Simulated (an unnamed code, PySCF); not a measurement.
Gas-phase reaction R1 → P1 + P2, each structure at its B3LYP-D3(BJ)/def2-TZVP stationary point, reached from a drawn start (curvature not checked).
R1: Cl4MoO (SMILES [O]=[Mo]([Cl])([Cl])([Cl])[Cl]), charge 0, multiplicity 1.
P1, Cl3MoO (SMILES [O]=[Mo]([Cl])([Cl])[Cl]) (charge 0, multiplicity 2):
```xyz
5

Mo     0.01591     0.14887     0.14940
O      1.13228     1.01111     1.02457
Cl     1.26321    -1.18809    -1.18257
Cl    -1.19502     1.35640    -1.33237
Cl    -1.21628    -1.32830     1.34097
```
P2: Cl atom, charge 0, multiplicity 2.

P less R. No zero-point or thermal terms; singlets are restricted closed shells; open shells are unrestricted; no spin–orbit coupling. The spin states of the d-block species are the ones drawn and need not be the lowest.

Correlated levels freeze the cores.

Programs: unnamed code (Gaussian basis) for Hartree–Fock, density functionals and correlated methods; PySCF for M06-2X. All values are computed, each at the level named. Elements past Kr take the def2 small-core potentials, without spin–orbit coupling.

| level | reaction energy (kcal/mol) |
|---|---|
| PBE/def2-TZVPP | 59.87 |
| BLYP/def2-TZVPP | 52.10 |
| r2SCAN/def2-TZVPP | 57.21 |
| PBE0/def2-TZVPP | 47.72 |
| M06-2X/def2-TZVPP | 41.30 |
| CAM-B3LYP/def2-TZVPP | 39.93 |
| MP2/def2-QZVPP | … |
| SCS-MP2/def2-TZVPP | … |
| CCSD(T)/def2-TZVPP | … |

Question: Fill in the missing entries.

Answer: 
- MP2/def2-QZVPP, reaction energy (kcal/mol): 68.23
- SCS-MP2/def2-TZVPP, reaction energy (kcal/mol): 57.82
- CCSD(T)/def2-TZVPP, reaction energy (kcal/mol): 43.03

The unnamed code is an electronic-structure program.
